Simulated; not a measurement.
Reactions of CH6AlBSe, SMILES `B[Se][AlH][CH3]`.

Calculated with an electronic-structure code (gas phase, PBE0-D4/def2-TZVP geometries, no zero-point term in ΔE). CCSD(T)/CBS is the MP2 limit (def2-TZVPP, def2-QZVPP) plus CCSD(T) − MP2 in def2-TZVPP, frozen cores. This one scheme is used for every species. DFT in def2-TZVPP. For Se outer-core shells are correlated without core-valence functions, which leaves a few kJ/mol of doubt a bond. Scalar relativity is left out up to krypton. Each species was taken in one conformer, which may not be the lowest. Close contacts that the SMILES don't draw, and that count in the energies: H···Al 1.94 Å in `B[Se][AlH][CH3]`; S···Al 2.56 Å in `[CH3][AlH][O]CS`.

```
                                                                      reaction  B2PLYP (kJ/mol)  CCSD(T)/CBS(def2) (kJ/mol)
  `B[Se][AlH][CH3]` + `[CH3][AlH][SH]` → `B[Se][CH2][AlH][SH]` + `[CH3][AlH2]`              159                         159
                   `B[Se][AlH][CH3]` + `FCOCS` → `[CH3][AlH][O]CS` + `B[Se]CF`              -35                         -28
            `B[Se][AlH][CH3]` + `O[SiH2]F` → `B[Se][SiH2]F` + `[CH3][AlH][OH]`               30                          39
                   `B[Se][AlH][CH3]` + `C[SeH]` → `[CH3][AlH][Se]C` + `B[SeH]`               -2                           5
`B[Se][AlH][CH3]` + `NB[SiH2][SiH3]` → `[CH3][AlH][BH]N` + `B[Se][SiH2][SiH3]`               93                          98
```

Largest T1 diagnostic: 0.014, for `NB[SiH2][SiH3]`.

Wall times of runs on species here (5 to 12 atoms): PBE0-D4/def2-TZVPP single point (16 runs), 1.2 to 7.5 s each on 2 to 4 threads; CCSD(T)/def2-QZVPP single point (3 runs), 23 s to 6.2 min each on 2 threads, plus one NVIDIA H100 GPU for one of the runs. They ran on various Arm Neoverse and Intel Xeon processors (where recorded). Some hosts and some GPUs were shared, so the times are rough. The program was a development build.
